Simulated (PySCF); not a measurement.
The aim was a calculation of C2H7FOSi, singlet, geometry from GFN2-xTB with HF/6-31G, IEF-PCM(water) in PySCF.

Here is a job for PySCF.
```python
from pyscf import gto, scf, solvent

mol = gto.M(
    atom='''
Si    1.215572    0.334333    0.492302
F     1.826041    0.543280   -0.985750
O    -0.371800    0.123291    0.403209
C    -1.172881   -0.818007   -0.264199
C    -2.637663   -0.449798   -0.088880
H     1.956239   -0.818092    0.981900
H     1.298760    1.588477    1.202474
H    -0.978952   -1.814568    0.150468
H    -0.908364   -0.832254   -1.327765
H    -2.822959    0.538921   -0.500100
H    -3.265340   -1.173134   -0.601912
H    -2.894096   -0.439029    0.967266
''',
    basis='6-31g',
    charge=0,
    spin=0,
    verbose=4,
)

mf = scf.RHF(mol)
mf = mf.PCM()
mf.with_solvent.method = 'IEF-PCM'
mf.with_solvent.eps = 'water'
mf.kernel()
```

What the program printed (banner, timings and long lists left out):

```
[INPUT] 11 H     -3.265340000000  -1.173134000000  -0.601912000000 AA   -6.170598303587  -2.216901967416  -1.137448831089 Bohr   0.0
[INPUT] 12 H     -2.894096000000  -0.439029000000   0.967266000000 AA   -5.469048818199  -0.829644570742   1.827867829604 Bohr   0.0

nuclear repulsion = 246.47827774588
number of shells = 41
number of NR pGTOs = 162
number of NR cGTOs = 63
basis = 6-31g
ecp = {}

******** <class 'pyscf.solvent._attach_solvent.PCMRHF'> ********
method = PCMRHF
initial guess = minao
damping factor = 0
level_shift factor = 0
DIIS = <class 'pyscf.scf.diis.CDIIS'>
diis_start_cycle = 1
diis_space = 8
diis_damp = 0
SCF conv_tol = 1e-09
SCF conv_tol_grad = None
SCF max_cycles = 50
direct_scf = True
direct_scf_tol = 1e-13
******** <class 'pyscf.solvent.pcm.PCM'> (In testing) ********

WARN: PCM is an experimental feature. It is still in testing.
Features and APIs may be changed in the future.

lebedev_order = 29 (302 grids per sphere)
eps = water
frozen = False
Set gradient conv threshold to 3.16228e-05
Initial guess from minao.
Traceback (most recent call last):
  File "input.py", line 28, in <module>
  File "<string>", line 2, in kernel
  File "site-packages/pyscf/scf/hf.py", line 2099, in scf
  File "site-packages/pyscf/scf/hf.py", line 132, in kernel
  File "site-packages/pyscf/solvent/_attach_solvent.py", line 88, in get_veff
  File "site-packages/pyscf/solvent/ddcosmo.py", line 764, in kernel
  File "site-packages/pyscf/solvent/pcm.py", line 470, in _get_vind
  File "site-packages/pyscf/solvent/pcm.py", line 433, in build
TypeError: unsupported operand type(s) for -: 'str' and 'float'
```

Problem. Diagnose this run.

Solution. Eps was given the solvent's name. The program stops before any SCF cycle: `TypeError: unsupported operand type(s) for -: 'str' and 'float'`. Mend: 78.3553.
```diff
 mf.with_solvent.method = 'IEF-PCM'
-mf.with_solvent.eps = 'water'
+mf.with_solvent.eps = 78.3553
 mf.kernel()
```
The mended run converges to -542.97186 Eh.
